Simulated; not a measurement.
Reactions of `COB(O)O[SiH3]`.

Gas-phase electronic energies from the program, PBE0-D4/def2-TZVP geometries. CCSD(T)/CBS adds triple-zeta CCSD(T) − MP2 to the extrapolated MP2 energy (def2 sets, frozen cores). This one scheme is used for every species. DFT in def2-TZVPP. def2 core potentials past Kr. For Br, Sn outer-core shells are correlated without core-valence functions, which leaves a few kJ/mol of doubt a bond. Scalar relativity is left out up to krypton. Each species was taken in one conformer, which may not be the lowest.

```tsv
reaction	ωB97X-V (kcal/mol)	ωB97M-V (kcal/mol)
`COB(O)O[SiH3]` + `[CH3][SnH2][SiH2]S` → `COB(S)O[SiH3]` + `[CH3][SnH2][SiH2]O`	8.0	8.5
`COB(O)O[SiH3]` + `C[SiH](O)Cl` → `CO[SiH](C)Cl` + `OB(O)O[SiH3]`	-3.4	-3.3
`COB(O)O[SiH3]` + `CN[SiH2]O` → `CN([SiH3])[SiH2]O` + `COB(O)O`	6.0	5.8
`COB(O)O[SiH3]` + `FCCCCl` → `OB(Cl)O[SiH3]` + `COCCCF`	9.1	9.6
`COB(O)O[SiH3]` + `C[CH](C)[Sn][Cl]` → `COB(O)C(C)C` + `[SiH3][O][Sn][Cl]`	-3.4	-2.4
`COB(O)O[SiH3]` + HBr → `COB(O)Br` + `O[SiH3]`	9.5	9.5
`COB(O)O[SiH3]` + `S[Si]Br` → `COB(O)S` + `[SiH3]O[Si]Br`	-0.7	-0.2
`COB(O)O[SiH3]` + `CN[SiH3]` → `CN([SiH3])[SiH3]` + `COB(O)O`	5.5	5.2
```

(1) Give the CCSD(T)/CBS values in the same order. (An estimate is asked.)

Largest T1 diagnostic: 0.015, for `[SiH3][O][Sn][Cl]`.

Answers

(1) The program gave: 8.4, -3.2, 5.7, 10.4, -2.1, 9.0, 0.5, 5.1 kcal/mol.

Wall-clock times of runs on species here (2 to 18 atoms): PBE0-D4/def2-TZVPP single point (24 runs), 0.5 to 10 s each on 2 to 8 threads, plus one NVIDIA H100 GPU for 4 of the runs; PBE0-D4/def2-TZVP vibrational analysis (16 runs), 3.5 s to 2.8 min each on 2 to 8 threads. They ran on various AMD EPYC, Arm Neoverse and Intel Xeon processors (where recorded). Some hosts and some GPUs were shared with other jobs. The program was a development build.
